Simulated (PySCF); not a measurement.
LiAt: energy against distance

Set-up: Li aug-cc-pVDZ, At aug-cc-pVDZ-PP with ECP60; scalar-relativistic core potentials (PySCF 2.14). Energies in eV from Li + At in their ground configurations at the same level. State: ¹Σ⁺ (singlet), closed shell.

Curves on a restricted Hartree–Fock reference rise too fast on stretching and do not dissociate correctly.

| R (Å) | RHF-CCSD(T) |
| --- | --- |
| 2.254 | -3.155 |
| 2.354 | -3.303 |
| 2.429 | -3.358 |
| 2.504 | -3.377 |
| 2.579 | -3.367 |
| 2.679 | -3.319 |
| 2.804 | -3.219 |
| 2.955 | -3.059 |

Problem. Put a parabola through the three lowest points of the RHF-CCSD(T) curve and estimate Re, k and ωe (reduced mass 6.789 u; 1 eV/Å² = 0.16022 mdyn/Å; ωe = 1302.8·√(k/μ) cm⁻¹).

Solution. Through R = 2.429, 2.504, 2.579 Å the second-order coefficient is 2.58 eV/Å², so Re ≈ 2.516 Å, k ≈ 0.826 mdyn/Å and ωe ≈ 454 cm⁻¹. A polynomial fit of higher order to the unrounded RHF-CCSD(T) energies gives Re = 2.513 Å, k = 0.785 mdyn/Å, ωe = 443 cm⁻¹; anharmonicity and rounding make the difference.

The higher-order fit for each curve: RHF-CCSD(T): Re = 2.513 Å, ωe = 443 cm⁻¹, De = 3.38 eV.

Correlated steps freeze 4 core orbitals. Correlated levels converge slowly with the basis: in double zeta they bind strong bonds too weakly, by up to about 1 eV, and carry superposition errors of some tenths. Spin–orbit coupling is left out, which matters for elements this heavy, above all for dissociation energies. Where the molecule has an RHF reference, its open-shell atoms are computed with UHF.
